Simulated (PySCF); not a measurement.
Species: Cu(NH3)(CN), CH₃CuN₂ (singlet state).
Structure used (PBE0-D3(BJ)/def2-SVP), in Å, numbered top down from 1:
```
atom  x, y, z in Å
Cu1    0.002    0.004   -0.588
N2    -0.001   -0.014    1.368
H3    -0.188    0.911    1.759
H4     0.894   -0.321    1.752
H5    -0.714   -0.642    1.744
C6     0.004    0.024   -2.435
N7     0.003    0.039   -3.600
```

Computed, not measured: TDDFT PBE0/def2-SVPD, vertical, gas phase, core orbitals frozen in the response in PySCF 2.14.0, density-fitted response routines.

Ground-to-excited transition dipoles (e·a0, same axes as the geometry; the sign carries no meaning), for the states with f of 0.002 or more among the lowest 15:

| state | E (hartree) | μx | μy | μz |
| --- | --- | --- | --- | --- |
| S1 | 0.1809 | 0.000 | -0.005 | 0.443 |
| S6 | 0.2130 | 0.810 | -0.370 | -0.002 |
| S7 | 0.2130 | 0.370 | 0.810 | 0.009 |
| S13 | 0.2345 | -0.001 | -0.004 | 0.393 |
| S14 | 0.2366 | -0.097 | -0.093 | 0.000 |
| S15 | 0.2366 | -0.093 | 0.097 | -0.009 |

Q: Work out the oscillator strengths.

A: f = (2/3) ΔE |μ|² with ΔE in hartree (27.2114 eV).

```json
{"state": "S1", "|μ|² (au)": "0.196", "|μ| (D)": "1.12", "f": "0.024"}
{"state": "S6", "|μ|² (au)": "0.794", "|μ| (D)": "2.26", "f": "0.113"}
{"state": "S7", "|μ|² (au)": "0.794", "|μ| (D)": "2.26", "f": "0.113"}
{"state": "S13", "|μ|² (au)": "0.154", "|μ| (D)": "1.00", "f": "0.024"}
{"state": "S14", "|μ|² (au)": "0.018", "|μ| (D)": "0.34", "f": "0.003"}
{"state": "S15", "|μ|² (au)": "0.018", "|μ| (D)": "0.34", "f": "0.003"}
```

Q: Label these states by symmetry in C3v.

A: From a totally symmetric ground state, an allowed state transforms like the component of the dipole operator along its μ. Polarised along the main axis, so A1: S1 and S13. Polarised across the main axis, so E: S6, S7, S14 and S15.

Q: What angle do the transition dipoles of S1 and S13 make?

A: |cos θ| = |μa·μb| / (|μa| |μb|) = 1.00, so θ ≈ 0° (taken between 0 and 90°, since the signs are arbitrary).

Q: What peak molar absorption coefficient would the strongest computed level give as a lone Gaussian band 0.5 eV wide at half height?

A: ε(max) = 2.175×10⁸ f / FWHM, with the width in cm⁻¹. S6/S7 (f summed): 2.175×10⁸ × 0.2254 / 4033 ≈ 12000 L mol⁻¹ cm⁻¹.

S6/S7 and S14/S15 coincide within about 0.01 eV; within a degenerate level the directions of the single components are arbitrary.

The TDDFT PBE0/def2-SVPD run behind this (7 atoms in its input) took 13 s (wall time) on one thread (processor not recorded).
